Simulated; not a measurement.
Nb3C3. The state is a doublet with charge 0. Geometry PBE0-D4/def2-SVP; atoms count from 1.

```xyz
6

Nb    0.154    0.230    0.995
Nb   -1.144    2.326    0.452
Nb   -0.972    1.093   -1.415
C     0.045   -0.525   -0.902
C     1.177   -1.667    1.036
C     0.740   -1.456   -0.166
```

In the def2 sets Nb takes a core potential; there is no spin–orbit coupling. The charge 0 doublet is spin-contaminated (final ⟨S²⟩ up to 1.60, 0.75 for a pure state). Another isomer (doublet) lies 1.42 eV lower at PBE0-D4/def2-TZVP; other spin states weren't run for this one.

Estimate the Mulliken populations from the PBE0/def2-TZVP orbitals of the program.


```
atom  charge (e)  spin (α − β)  d electrons
 Nb1        0.57          1.57         3.52
 Nb2        0.00          0.48         3.86
 Nb3        0.40         -1.11         3.81
  C4       -0.40         -0.05            –
  C5       -0.42          0.13            –
  C6       -0.15         -0.02            –
```
Mulliken values depend strongly on the basis.

Where does the spin sit?

Summed by element: Nb 0.93, C 0.07, of 1 unpaired in all. Largest on single atoms: Nb1 1.57, Nb3 -1.11, Nb2 0.48.

And the Mayer bond orders between heavy atoms (over 0.3)?

Nb1–Nb2 1.77 (2.52 Å); Nb1–Nb3 0.73 (2.80 Å); Nb1–C4 1.02 (2.05 Å); Nb1–C5 0.95 (2.16 Å); Nb1–C6 0.53 (2.13 Å); Nb2–Nb3 2.97 (2.24 Å); Nb3–C4 1.28 (1.98 Å); C4–C6 1.29 (1.38 Å); C5–C6 1.86 (1.30 Å).
